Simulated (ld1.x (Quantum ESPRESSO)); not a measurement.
Logarithmic derivatives: hydrogen, PAW

ld1.x (Quantum ESPRESSO) 7.5 input, shortened:

```
&input
   title='H', zed=1., rel=0, dft='PBE', iswitch=3,
   config='1s1 2p-2'
 /
 &inputp
   pseudotype=3, lpaw=.true., tm=.true., lloc=-1, rcloc=0.95,
   nlcc=.false.,
   which_augfun='BESSEL', rmatch_augfun=1.20
 /
3
1S  1  0   1.00   0.00  1.10  1.40  0.0
1S  1  0   0.00   3.70  1.10  1.40  0.0
2P  2  1  -2.00   0.50  1.15  1.20  0.0
 &test
   configts(1)='1s1'
 /
```

The phase is arctan(r·u′/u) with u = r·R(r), unwrapped; energies in Ry, scanned from -2 to 5 Ry. A pole is an energy at which the radial function vanishes at the test radius. The pseudo phase is shifted by a multiple of π to meet the all-electron one at the reference energy, and phase errors are pseudo minus all-electron; the curves can meet again beyond the range given. Levels narrower than the energy grid can be missing from the lists of poles.

| channel | radius (bohr) | reference energy (Ry) | poles, all-electron | poles, pseudo | unbroken range about the reference energy with phases within 0.05 rad | phase error 1 Ry above the reference energy (rad) |
| --- | --- | --- | --- | --- | --- | --- |
| s | 1.56 | -0.48 | 1.26 | 1.26 | the whole range | -0.000 |
| p | 1.56 | 0.50 | none | none | the whole range | +0.000 |

Phases in the p channel:

```
E (Ry)  all-electron  pseudo
 -2.00         1.184   1.184
 -1.76         1.168   1.168
 -1.52         1.150   1.150
 -1.28         1.130   1.130
 -1.04         1.107   1.107
 -0.80         1.081   1.081
 -0.56         1.051   1.051
 -0.32         1.017   1.017
 -0.08         0.976   0.976
  0.16         0.926   0.926
  0.40         0.867   0.867
  0.64         0.794   0.794
  0.88         0.704   0.704
  1.12         0.590   0.590
  1.36         0.447   0.447
  1.60         0.270   0.270
  1.84         0.059   0.060
  2.08        -0.173  -0.172
  2.32        -0.405  -0.404
  2.56        -0.615  -0.613
  2.80        -0.790  -0.788
  3.04        -0.932  -0.930
  3.28        -1.044  -1.042
  3.52        -1.135  -1.133
  3.76        -1.208  -1.205
  4.00        -1.267  -1.265
  4.24        -1.317  -1.315
  4.48        -1.359  -1.357
  4.72        -1.396  -1.393
  4.96        -1.427  -1.424
```

Time and hardware: the calculation behind this needed 2.1 s of wall time on one thread (processor not recorded).
